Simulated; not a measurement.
Results of a calculation; reference values are marked as such.
Kinetic energies: the exact non-interacting value of the Kohn-Sham orbitals and orbital-free approximations, in hartree. Species: Rb4+ [Ar] 3d10 4s2 4p3; Tl3+ [Xe] 4f14 5d10; Md60+ [Kr] 4d5. Code: a radial shooting solver on a logarithmic mesh with Libxc functionals. Model: non-relativistic Kohn-Sham, exchange-only PBE, spin-polarised, spherical densities, point nucleus. Every spin shell is full or empty, so the densities are truly spherical. Functionals are evaluated on that one density, not self-consistently.

| functional | Rb4+ | Tl3+ | Md60+ |
|---|---|---|---|
| exact | 2933.58 | 18958.8 | 29174.3 |
| Thomas-Fermi | 2762.5 | 18087 | 27748 |
| TF + vW | 4113.5 | 24772 | 38374 |
| TF + vW/9 | 2912.6 | 18830 | 28929 |
| TF + vW/5 | 3032.7 | 19424 | 29873 |
| Thakkar | 2919.4 | 18810 | 28907 |
| LKT | 3568.4 | 21962 | 33941 |
| DePristo-Kress | 2931.4 | 18921 | 29075 |
| Ernzerhof | 2922.6 | 18869 | 29002 |

Timing: 3 timed runs behind this took 0.24 to 0.38 s of wall time each, on one thread (processor not recorded).
